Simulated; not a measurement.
`PN1C[SiH2]1` + `N=CF` → `F/C=N/P` + `C1N[SiH2]1`  (ligand exchange at a P–N bond)

Isolated molecules relaxed with PBE0-D4/def2-TZVP; ΔE leaves out vibrations. CBS: MP2 limit from def2 TZ/QZ plus the TZ coupled-cluster correction, frozen cores. This one scheme is used for every species. DFT in def2-TZVPP. B3LYP here is the variant with VWN-RPA as its local correlation; programs differ in this. Each species was taken in one conformer, which may not be the lowest.

| level | ΔE (kJ/mol) |
| --- | --- |
| BLYP-D4 | 24.7 |
| BHLYP-D4 | 30.0 |
| B2PLYP | 23.2 |
| PBE0 | 21.3 |
| B3LYP | 21.4 |
| r2SCANh | 21.8 |
| CCSD/def2-SVP | 32.5 |
| SCS-MP2/def2-QZVPP | 26.4 |

(1) What does CCSD(T)/CBS give? (Best estimate.)

(2) What do rigid-rotor, harmonic-oscillator terms from PBE0-D4/def2-TZVP frequencies (298.15 K, 1 bar) make of the CCSD(T)/CBS value? (Best estimate.)

Largest T1 diagnostic among the species: 0.014.

Results:

(1) The program gave: +24.9 kJ/mol. The listed levels differ from it by -0.2, 5.1, -1.7, -3.6, -3.5, -3.1, 7.6, 1.5 kJ/mol.

(2) The program gave: ΔZPE = -1.1 kJ/mol, ΔH = +23.9 kJ/mol, ΔS = 1 J/(mol·K), ΔG = +23.5 kJ/mol.

Leaving LDA and LC-ωPBE aside and taking each functional with its dispersion term where it has one, the values, not all of them listed here, spread over 8.9 kJ/mol, from PBE-D4 to BHLYP-D4. From BLYP to BHLYP (50 % exact exchange), in def2-TZVPP and without D4, ΔE moves by +6.6 kJ/mol. At CCSD(T), def2-SVP lies +6.3 kJ/mol from the extrapolated value and def2-TZVPP −0.6 kJ/mol.

CCSD(T)/CBS has its own doubt, a few kJ/mol and more with outer-core shells, so smaller differences from it don't rank the levels.

Wall-clock times of runs on species here (5 to 10 atoms): CCSD(T)/def2-SVP single point (4 runs), 0.4 to 4 s each; PBE-D4/def2-TZVPP single point (4 runs), 0.8 to 3.7 s each; PBE0-D4/def2-TZVPP single point (4 runs), 0.75 to 4.3 s each; MP2/def2-QZVPP single point (3 runs), 11 to 27 s each; CCSD(T)/def2-TZVPP single point (4 runs), 5.5 s to 1.9 min each; CCSD(T)/def2-QZVPP single point, 5.7 min. They ran on 2 threads of various Arm Neoverse and Intel Xeon processors. The hosts were shared, so the times are rough. The program was a development build.
